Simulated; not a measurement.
Reactions of CH7AlOSi (`C[SiH2][AlH][OH]`).

Gas-phase electronic energies from the program, PBE0-D4/def2-TZVP geometries. CCSD(T)/CBS adds triple-zeta CCSD(T) − MP2 to the extrapolated MP2 energy (def2 sets, frozen cores). This one scheme is used for every species. For Se outer-core shells are correlated without core-valence functions, which leaves a few kJ/mol of doubt a bond. Scalar relativity is left out up to krypton. One conformer a species, not always the lowest. Close contacts that the SMILES don't draw, and that count in the energies: Cl···Al 2.46 Å in `C[SiH2][AlH][CH2]Cl`.

Problem. Order these by ΔE at CCSD(T)/CBS, lowest first. (Estimate.)
A. `C[SiH2][AlH][OH]` + `CCl` → `C[SiH2][AlH][CH2]Cl` + H₂O
B. `C[SiH2][AlH][OH]` + `BC` → `C[BH][AlH][SiH2]C` + H₂O
C. `C[SiH2][AlH][OH]` + H–F → `C[SiH2][AlH][F]` + H₂O
D. `C[SiH2][AlH][OH]` + `O[SiH3]` → `C[SiH2][AlH][O][SiH3]` + H₂O
E. `C[SiH2][AlH][OH]` + PH₃ → `[OH][AlH][SiH2]P` + CH₄
F. `C[SiH2][AlH][OH]` + `BO` → `BO[SiH2]C` + `[OH][AlH2]`
G. `C[SiH2][AlH][OH]` + `C[SeH]` → `C[Se][AlH][OH]` + `C[SiH3]`

Solution. G (-121.6 kJ/mol), F (-89.3 kJ/mol), C (-47.5 kJ/mol), E (-36.8 kJ/mol), D (-26.2 kJ/mol), A (+126.7 kJ/mol), B (+170.8 kJ/mol).

Largest T1 diagnostic: 0.014, for `[OH][AlH][SiH2]P`.

Wall times of runs on species here (2 to 15 atoms): PBE0-D4/def2-TZVP relaxation (19 runs), 0.76 s to 2.6 min each; PBE0-D4/def2-TZVP vibrational analysis (16 runs), 0.8 s to 3.6 min each. They ran on 2 to 4 threads of various AMD EPYC, Arm Neoverse and Intel Xeon processors (where recorded). Some hosts were shared, so the times are rough. The program was a development build.
